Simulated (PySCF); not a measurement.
The aim was a calculation of C$_{2}$H$_{6}$Zn, charge +1, doublet, geometry from GFN2-xTB (such geometries of metal compounds can be far from the true shape) (a state made from the parent by changing its charge; the spin is typed, not shown lowest) with PySCF with PBE/pcseg-1.

Here is a job for PySCF.
```python
from pyscf import gto, scf, dft

mol = gto.Mole()
mol.atom = '''
Zn    0.00000000    0.00000000   -0.00000000
C     1.60673033    0.23083927   -1.29200615
H     2.24859929   -0.63024224   -1.12614841
H     2.08040475    1.16853478   -1.01393138
H     1.18356113    0.25369879   -2.29269150
C    -1.60673033   -0.23083927    1.29200615
H    -2.08040475   -1.16853478    1.01393138
Hh    -2.24859929    0.63024224    1.12614841
H    -1.18356113   -0.25369879    2.29269150
'''
mol.basis = 'pcseg-1'
mol.charge = 1
mol.spin = 1
mol.verbose = 4
mol.build()

mf = dft.UKS(mol)
mf.xc = 'pbe'
mf.kernel()
```

What the program printed (banner, timings and long lists left out):

```
Traceback (most recent call last):
  File "input.py", line 19, in <module>
  File "site-packages/pyscf/gto/mole.py", line 2558, in build
  File "site-packages/pyscf/gto/mole.py", line 394, in format_atom
  File "site-packages/pyscf/gto/mole.py", line 394, in <listcomp>
  File "site-packages/pyscf/gto/mole.py", line 373, in str2atm
  File "site-packages/pyscf/data/elements.py", line 1218, in _atom_symbol
RuntimeError: Unsupported atom symbol HH
```

**Question.** Why isn't this the intended calculation, and what should change?

**Answer.** The element symbol of atom 8 was typed as Hh. The program stops before any SCF cycle: `RuntimeError: Unsupported atom symbol HH`. Mend: type H.
```diff
 mol.atom = '''
-Zn    0.00000000    0.00000000   -0.00000000
-C     1.60673033    0.23083927   -1.29200615
-H     2.24859929   -0.63024224   -1.12614841
-H     2.08040475    1.16853478   -1.01393138
-H     1.18356113    0.25369879   -2.29269150
-C    -1.60673033   -0.23083927    1.29200615
-H    -2.08040475   -1.16853478    1.01393138
-Hh    -2.24859929    0.63024224    1.12614841
-H    -1.18356113   -0.25369879    2.29269150
+    Zn    0.000000    0.000000   -0.000000
+    C     1.606730    0.230839   -1.292006
+    H     2.248599   -0.630242   -1.126148
+    H     2.080405    1.168535   -1.013931
+    H     1.183561    0.253699   -2.292692
+    C    -1.606730   -0.230839    1.292006
+    H    -2.080405   -1.168535    1.013931
+    H    -2.248599    0.630242    1.126148
+    H    -1.183561   -0.253699    2.292692
 '''
```
The mended run converges to -1858.28965 Eh.
